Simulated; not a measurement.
`N=C=C(F)[SeH]` + CH₄ → `CC([SeH])=C=N` + H–F  (formal exchange of groups at a C–F bond)

Computed with an electronic-structure code on PBE0-D4/def2-TZVP structures; ΔE is electronic, products minus reactants. CBS: MP2 limit from def2 TZ/QZ plus the TZ coupled-cluster correction, frozen cores. This one scheme is used for every species. DFT in def2-TZVPP. B3LYP here is the variant with VWN-RPA as its local correlation; programs differ in this. For Se outer-core shells are correlated without core-valence functions, which leaves a few kJ/mol of doubt a bond. Scalar relativity is left out up to krypton. Each species was taken in one conformer, which may not be the lowest.

`N=C=C(F)[SeH]`:

```xyz
7

N     0.818   -1.708    0.683
C     0.542   -0.610    0.234
C     0.291    0.628   -0.117
F     1.127    1.288   -0.943
Se   -1.194    1.529    0.590
H     0.476   -2.507    0.149
H    -2.060    1.381   -0.597
```

CH₄:

```xyz
5

C     0.000    0.000    0.000
H     1.065    0.026    0.227
H    -0.246    0.810   -0.686
H    -0.571    0.118    0.921
H    -0.249   -0.955   -0.462
```

`CC([SeH])=C=N`:

Cartesian coordinates in Å:
```
C -0.891 0.427 -0.954
C 0.057 0.243 0.189
Se 1.302 1.616 0.656
C 0.083 -0.809 0.966
N 0.016 -1.724 1.768
H -1.479 1.339 -0.820
H -1.576 -0.419 -1.033
H -0.350 0.520 -1.900
H 2.253 1.352 -0.440
H 0.585 -2.544 1.567
```

H–F:

Z-matrix (Å, degrees):
```
F
H 1 0.920
```

| level | ΔE (kcal/mol) | difference from CCSD(T)/CBS |
| --- | --- | --- |
| PBE-D4 | -15.1 | 5.5 |
| r2SCAN-D4 | -15.4 | 5.2 |
| PBE0-D4 | -17.8 | 2.8 |
| B3LYP-D4 | -15.9 | 4.7 |
| ωB97X-V | -16.4 | 4.2 |
| ωB97M-V | -16.9 | 3.7 |
| B2PLYP | -17.1 | 3.5 |
| PBE | -13.9 | 6.7 |
| r2SCAN | -15.0 | 5.6 |
| PBE0 | -16.7 | 3.9 |
| B3LYP | -14.0 | 6.6 |
| HF/def2-TZVPP | -17.4 | 3.2 |
| MP2/def2-TZVPP | -23.1 | -2.5 |
| SCS-MP2/def2-TZVPP | -20.8 | -0.2 |
| CCSD/def2-TZVPP | -19.6 | 1.0 |
| CCSD(T)/def2-TZVPP | -19.6 | 1.0 |
| HF/def2-QZVPP | -17.4 | 3.2 |
| MP2/def2-QZVPP | -23.7 | -3.1 |
| SCS-MP2/def2-QZVPP | -21.5 | -0.9 |
| HF/CBS(def2) | -17.4 | 3.2 |
| MP2/CBS(def2) | -24.1 | -3.5 |
| CCSD/CBS(def2) | -20.6 | 0.0 |
| CCSD(T)/CBS | -20.6 | 0 |

Largest T1 diagnostic among the species: 0.013.

In def2-TZVPP, CCSD(T) changes the Hartree–Fock value by −2.2 kcal/mol (the triples alone add −0.0 kcal/mol) and MP2 changes it by −5.8 kcal/mol. The D4 term adds −1.9 kcal/mol with B3LYP and −1.0 kcal/mol with PBE0; it sums over pairs of atoms, weighted by their polarisabilities, and B3LYP, whose exchange is more repulsive, gets the larger term.

CCSD(T)/CBS has its own doubt, a few kJ/mol and more with outer-core shells, so smaller differences from it don't rank the levels.

Wall times of runs on species here (2 to 10 atoms): B97M-V/def2-TZVPP single point (2 runs), 0.45 to 1 s each on 2 threads; PBE0-D4/def2-TZVPP single point (4 runs), 0.15 to 2 s each on 2 to 4 threads; B3LYP-D4/def2-TZVPP single point (4 runs), 0.25 to 2.9 s each on 2 to 4 threads; CCSD(T)/def2-QZVPP single point (2 runs), 0.75 to 4.8 s each on 2 threads; PBE0-D4/def2-TZVP relaxation (4 runs), 0.76 to 25 s each on 2 to 4 threads; CCSD(T)/def2-TZVPP single point (4 runs), 0.25 to 53 s each on 2 to 4 threads. They ran on Intel Xeon 6975P-C or Intel Xeon Platinum 8488C (where recorded). Some hosts were shared with other jobs. The program was a development build.
